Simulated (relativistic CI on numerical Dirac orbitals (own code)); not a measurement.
Calculated at this level of theory: Dirac-Coulomb-Breit CI, orbitals from a KLI potential per configuration, model QED, unscaled Slater integrals (own radial code, finite nucleus).

Configurations in the expansion (outside the closed core [Ne]): 3s2 3p6 3d8, 3s2 3p5 3d9, 3s2 3p4 3d10, 3s 3p6 3d9, 3p6 3d10, 3s 3p5 3d10, 3s2 3p6 3d7 4s, 3s2 3p6 3d7 4p, 3s2 3p4 3d9 4s, 3s2 3p6 3d7 4d, 3s2 3p5 3d8 4s, 3s2 3p6 3d7 4f, 3s2 3p4 3d9 4p, 3s2 3p6 3d6 4s2, 3s2 3p5 3d8 4p, 3s2 3p4 3d9 4d, 3s2 3p6 3d6 4s 4p, 3s 3p5 3d9 4s, 3s2 3p5 3d8 4d, 3s2 3p6 3d6 4s 4d, 3s2 3p6 3d7 5s, 3s2 3p6 3d6 4p2, 3s2 3p5 3d7 4s2, 3s2 3p5 3d8 4f, 3s 3p5 3d9 4p, 3s 3p6 3d8 4s, 3s2 3p6 3d7 5p, 3s2 3p6 3d6 4p 4d, 3s 3p5 3d9 4d, 3s2 3p6 3d7 5d, 3s2 3p5 3d7 4s 4p, 3s2 3p6 3d7 5f, 3s2 3p6 3d7 5g, 3p6 3d9 4s, 3s 3p6 3d8 4p, 3s2 3p4 3d8 4s2. Levels of other configurations are missing.

At this charge energies of transitions that change n are usually good to better than 1 %, and those within a shell (Δn = 0) to a few per cent.

Outline of the computed level scheme of Sg LXXXI. Lowest level of each configuration: 3s2 3p6 3d8 3F_4 at 0.00 eV; 3s2 3p5 3d9 3F°_4 at 963.08 eV; 3s2 3p4 3d10 3P_2 at 1977.15 eV; 3s 3p6 3d9 3D_3 at 3428.05 eV; 3s2 3p6 3d7 4s 5F_5 at 3737.06 eV; 3s2 3p6 3d7 4p 3F°_4 at 3918.59 eV.

Some strong electric-dipole decays among the lowest 45 levels: 3s2 3p4 3d10 1D_2 → 3s2 3p5 3d9 3F°_3 (1.2e+14 s⁻¹); 3s2 3p5 3d9 3D°_1 → 3s2 3p6 3d8 3F_2 (1.1e+14 s⁻¹); 3s 3p6 3d9 3D_3 → 3s2 3p5 3d9 3F°_4 (9.1e+13 s⁻¹); 3s2 3p5 3d9 3F°_3 → 3s2 3p6 3d8 1G_4 (8.5e+13 s⁻¹); 3s 3p6 3d9 3D_2 → 3s2 3p5 3d9 3F°_3 (6.7e+13 s⁻¹); 3s2 3p5 3d9 3F°_2 → 3s2 3p6 3d8 3F_2 (6.0e+13 s⁻¹); 3s 3p6 3d9 1D_2 → 3s2 3p5 3d9 1D°_2 (5.2e+13 s⁻¹); 3s2 3p5 3d9 3P°_2 → 3s2 3p6 3d8 3P_2 (4.7e+13 s⁻¹).

LS names give the leading component of a level, which can be under half, so a name can repeat, a term be missing and a line seem to break the LS rules.

Run time: the calculation behind this took 14 s of wall time on one thread (processor not recorded).
